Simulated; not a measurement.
C₂H₇ClOSi, SMILES `CO[SiH2]CCl`, 12 atoms. The species carries charge 0 and has multiplicity 1. All runs use 4 threads of an Arm Neoverse V2 on a shared host. Correlated methods freeze the cores.

How many basis functions does each run have, and how long does it take? RKS PBE-QIDH (frozen core)/def2-TZVPP energy; RKS PBE0-D4/def2-TZVP relaxation (11 steps); RKS PBE0-D4/def2-SVP energy; RKS PBE-D4/def2-TZVPP energy and forces; RHF-MP2/def2-QZVPP energy; RKS r2SCANh-D4/def2-TZVPP energy; RHF-CCSD(T)/def2-SVP energy; RHF-CCSD(T)/def2-TZVPP energy; RKS PBE0-D4/def2-TZVP frequencies; RKS ωB97M-V/def2-SVP energy; direct RPA on PBE orbitals/def2-TZVPP energy; RKS r2SCAN-D4/def2-TZVPP energy and forces. (Estimate.)

Computed: Other jobs shared the machine, so times are rough.

```csv
level,job,functions,wall time,peak host memory (GiB)
RKS PBE0-D4/def2-SVP,energy,113,1 s,0.27
RKS PBE-D4/def2-TZVPP,energy and forces,275,2.6 s,0.39
RKS ωB97M-V/def2-SVP,energy,113,3.8 s,0.37
RHF-CCSD(T)/def2-SVP,energy,113,5.5 s,0.55
RKS r2SCAN-D4/def2-TZVPP,energy and forces,275,5.5 s,0.43
direct RPA on PBE orbitals/def2-TZVPP,energy,275,5.5 s,0.69
RKS r2SCANh-D4/def2-TZVPP,energy,275,6 s,0.79
RKS PBE-QIDH (frozen core)/def2-TZVPP,energy,275,6 s,0.76
RHF-MP2/def2-QZVPP,energy,521,24 s,3.6
RKS PBE0-D4/def2-TZVP,relaxation (11 steps),209,41 s,0.59
RKS PBE0-D4/def2-TZVP,frequencies,209,2.7 min,0.61
RHF-CCSD(T)/def2-TZVPP,energy,275,3.3 min,7.3
```
